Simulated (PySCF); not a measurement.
Distorted geometries of [Ce(NC)2]+

[Ce(NC)2]+ (singlet in the valence; each metal's 4f electrons, 1 of them, lie in its core potential, out of spins and levels). PySCF 2.14.0, RKS r2SCAN, Ce lcecp-1-SVP with ECP47, N def2-SVP, C def2-SVP; non-relativistic Hamiltonian with scalar-relativistic core potentials where named; density fitting; no spin-orbit coupling. Relaxed geometry:

```xyz
5

Ce   -1.1643   -0.4074    0.0000
N     0.0559    0.0196    1.8054
C     0.7516    0.2629    2.7543
N     0.0559    0.0196   -1.8054
C     0.7516    0.2629   -2.7543
```

Problem. Order these distorted geometries by energy above the relaxed one, lowest first.
A.
```xyz
5

Ce   -1.0876   -0.4342    0.0463
N     0.0726    0.0903    1.7321
C     0.7564    0.1857    2.6776
N     0.0268    0.1114   -1.6634
C     0.6823    0.2044   -2.7925
```
B.
```xyz
5

Ce   -1.1913   -0.4659   -0.0224
N     0.0075    0.0684    1.9186
C     0.7562    0.2378    2.7644
N     0.1165    0.0036   -1.8622
C     0.7616    0.3137   -2.7985
```
C.
```xyz
5

Ce   -1.1448   -0.4654    0.1009
N     0.1144    0.1976    1.7787
C     0.7875    0.2160    2.6415
N    -0.0545   -0.0113   -1.7508
C     0.7480    0.2208   -2.7703
```

Solution. B (0.38 eV), A (0.72 eV), C (1.23 eV).

Problem. Which forces (eV/Å) act in the one that lies 0.72 eV up?

Solution. 
```
Ce  -2.41 -1.07 -0.30
N   -0.65  0.25 -0.83
C    1.99  0.33  2.75
N    4.63  0.95 -7.82
C   -3.56 -0.45  6.20
```
Forces carry noise of the integration grid, about 0.01 to 0.03 eV/Å.

No frequency check is given that shows the relaxed geometry to be a minimum. An lcecp potential fixes the number of 4f electrons, so in runs with it no electron can move into or out of that shell.

Timing: 4 timed runs behind this (inputs of 5 atoms) needed 4.2 to 98 s of wall time each, on 2 threads of Arm Neoverse V1. The hosts were shared with other jobs, which can slow a run.
